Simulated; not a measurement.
Reaction (formal exchange of groups at a B–N bond): `BN(B)CC=C` + `BO` → `BBO` + `BNCC=C`

Isolated molecules relaxed with PBE0-D4/def2-TZVP; ΔE leaves out vibrations. CCSD(T)/CBS adds triple-zeta CCSD(T) − MP2 to the extrapolated MP2 energy (def2 sets, frozen cores). This one scheme is used for every species. Functionals use def2-TZVPP. One conformer a species, not always the lowest.

CCSD(T)/CBS gives +29.8 kcal/mol.

Another level gave +28.5 kcal/mol. Which?
A. revPBE-D4/def2-TZVPP
B. CCSD(T)/def2-TZVPP
C. SCS-MP2/def2-TZVPP
D. HF/def2-TZVPP

D. HF/def2-TZVPP 28.5, revPBE-D4 27.4, SCS-MP2/def2-TZVPP 31.4, CCSD(T)/def2-TZVPP 30.1 kcal/mol.

What do rigid-rotor, harmonic-oscillator terms from PBE0-D4/def2-TZVP frequencies (298.15 K, 1 bar) make of the CCSD(T)/CBS value? (Best estimate.)

The program gave: ΔZPE = +0.1 kcal/mol, ΔH = +30.1 kcal/mol, ΔS = 15 J/(mol·K), ΔG = +29.0 kcal/mol.

Largest T1 diagnostic among the species: 0.014.

At CCSD(T), def2-SVP lies +1.1 kcal/mol from the extrapolated value and def2-TZVPP +0.3 kcal/mol. The D4 term adds +2.2 kcal/mol with B3LYP and +1.2 kcal/mol with PBE0; it sums over pairs of atoms, weighted by their polarisabilities, and B3LYP, whose exchange is more repulsive, gets the larger term.

B3LYP here is the variant with VWN-RPA as its local correlation; programs differ in this.

CCSD(T)/CBS has its own doubt, a few kJ/mol and more with outer-core shells, so smaller differences from it don't rank the levels.

Wall-clock times of runs on species here (5 to 15 atoms): revPBE-D4/def2-TZVPP single point (4 runs), 0.55 to 2.2 s each; PBE0-D4/def2-TZVPP single point (4 runs), 0.65 to 3.3 s each; PBE0-D4/def2-TZVP relaxation (4 runs), 3.9 to 38 s each; PBE0-D4/def2-TZVP vibrational analysis (4 runs), 13 s to 3.9 min each. They ran on 2 to 4 threads of Arm Neoverse V1 or Arm Neoverse V2 (where recorded). Some hosts were shared with other jobs. The program was a development build.
